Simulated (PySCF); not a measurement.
Species: C4H7O2P.
Numbering: `[CH3:1][O:2]/[CH:3]=[P:4]/[C:5]([CH3:6])=[O:7]` (hydrogens: H8, H9, H10 on C1; H11 on C3; H12, H13, H14 on C6)

Geometry (GFN2-xTB, Å), atoms numbered from 1 in this order:
```xyz
14
C4H7O2P angstrom
C      3.047    0.548   -0.704
O      1.734    0.879   -1.103
C      0.742    0.321   -0.407
P     -0.879    0.623   -0.769
C     -1.571   -0.465    0.580
C     -3.070   -0.480    0.610
O     -0.873   -1.087    1.342
H      3.717    1.088   -1.372
H      3.226   -0.527   -0.796
H      3.233    0.856    0.329
H      1.002   -0.345    0.415
H     -3.430    0.538    0.753
H     -3.438   -1.122    1.407
H     -3.441   -0.827   -0.353
```

PySCF, density fitting, gas phase, GFN2-xTB geometry. The standard run uses grid level 2 after a coarse-grid start, the def2-universal JK fitting basis (with tight functions added where the orbital basis needs them), an energy threshold of 1e-9 Eh and DIIS. The changed runs have no coarse-grid stage.

Standard PBE0/pcSseg-1: E = -647.865149 Eh, HOMO -6.647 eV, LUMO -1.798 eV, dipole 1.679 D, 16 cycles (coarse-grid cycles included). What changes at PBE0/pcSseg-1 with: energy threshold 1e-11 Eh, fitting basis def2-universal-jkfit?

E = -647.865183 Eh (-0.034 mEh), HOMO -6.647 eV (0.000), LUMO -1.797 eV (+0.001), dipole 1.679 D (0.000), 14 SCF cycles. Of the changed settings only the fitting basis enters the energy expression; the total energy moves by 0.02 kcal/mol.

The cycles:
```
cycle   1  E = -647.7247690708  dE =  9.809e-01  |g| = 8.518e-01  |ddm| = 3.385e+00
cycle   2  E = -647.2536765918  dE =  4.711e-01  |g| = 1.763e+00  |ddm| = 2.032e+00
cycle   3  E = -647.8553401595  dE = -6.017e-01  |g| = 1.996e-01  |ddm| = 1.625e+00
cycle   4  E = -647.8627636483  dE = -7.423e-03  |g| = 1.018e-01  |ddm| = 2.729e-01
cycle   5  E = -647.8649061421  dE = -2.142e-03  |g| = 3.213e-02  |ddm| = 1.024e-01
cycle   6  E = -647.8651526267  dE = -2.465e-04  |g| = 1.056e-02  |ddm| = 3.523e-02
cycle   7  E = -647.8651769204  dE = -2.429e-05  |g| = 4.991e-03  |ddm| = 1.318e-02
cycle   8  E = -647.8651823235  dE = -5.403e-06  |g| = 9.106e-04  |ddm| = 4.438e-03
cycle   9  E = -647.8651825104  dE = -1.869e-07  |g| = 3.534e-04  |ddm| = 1.259e-03
cycle  10  E = -647.8651825408  dE = -3.039e-08  |g| = 5.002e-05  |ddm| = 4.285e-04
cycle  11  E = -647.8651825413  dE = -4.927e-10  |g| = 3.591e-05  |ddm| = 1.348e-04
cycle  12  E = -647.8651825416  dE = -3.365e-10  |g| = 8.628e-06  |ddm| = 5.050e-05
cycle  13  E = -647.8651825416  dE = -2.137e-11  |g| = 1.233e-06  |ddm| = 1.361e-05
cycle  14  E = -647.8651825416  dE =  9.095e-13  |g| = 4.301e-07  |ddm| = 1.858e-06
```

Of two timed runs behind this (PBE0/pcSseg-1 NMR shielding; inputs of 14 atoms), the shorter needed 31 s of wall time and the longer 54 s, on one thread of Intel Xeon Platinum 8488C or Intel Xeon at 2.7 GHz. The hosts were shared, so the times are rough.
